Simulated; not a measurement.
Reactions of C$_{2}$H$_{8}$B$_{2}$ (`CBBC`).

Calculated with an electronic-structure code (gas phase, PBE0-D4/def2-TZVP geometries, no zero-point term in ΔE). CCSD(T)/CBS is the MP2 limit (def2-TZVPP, def2-QZVPP) plus CCSD(T) − MP2 in def2-TZVPP, frozen cores. This one scheme is used for every species. DFT in def2-TZVPP. def2 core potentials past Kr. For As, Se, Sn outer-core shells are correlated without core-valence functions, which leaves a few kJ/mol of doubt a bond. Scalar relativity is left out up to krypton. One conformer a species, not always the lowest.

| reaction | CCSD(T)/CBS(def2) (kJ/mol) |
| --- | --- |
| `CBBC` + `[OH][SnH]([OH])[OH]` → `C[O][SnH]([OH])[OH]` + `BBC` | 105 |
| `CBBC` + `O[SiH2]F` → `CBO[SiH2]F` + `BC` | -150 |
| `CBBC` + SiH₄ → `CB[SiH3]` + `BC` | 10 |
| `CBBC` + `O[SiH2]F` → `CO[SiH2]F` + `BBC` | 101 |
| `CBBC` + `CC[AsH]N` → `CBBN` + `CC[AsH]C` | ? |
| `CBBC` + `OC[SeH]` → `CBBO` + `CC[SeH]` | ? |
| `CBBC` + CH₃OH → `CBOC` + `BC` | -164 |

(1) Fill in the missing values. (Estimate.)

Largest T1 diagnostic: 0.014, for `[OH][SnH]([OH])[OH]`.

Results:

(1) The calculation gave: `CBBC` + `CC[AsH]N` → `CBBN` + `CC[AsH]C`: -129.1 kJ/mol; `CBBC` + `OC[SeH]` → `CBBO` + `CC[SeH]`: -168.5 kJ/mol.

Wall times of runs on species here (5 to 13 atoms): PBE0-D4/def2-TZVPP single point (18 runs), 0.45 to 3.8 s each; PBE0-D4/def2-TZVP vibrational analysis (16 runs), 9 s to 3.4 min each. They ran on 2 to 4 threads of various Arm Neoverse and Intel Xeon processors (where recorded). Some hosts were shared, so the times are rough. The program was a development build.
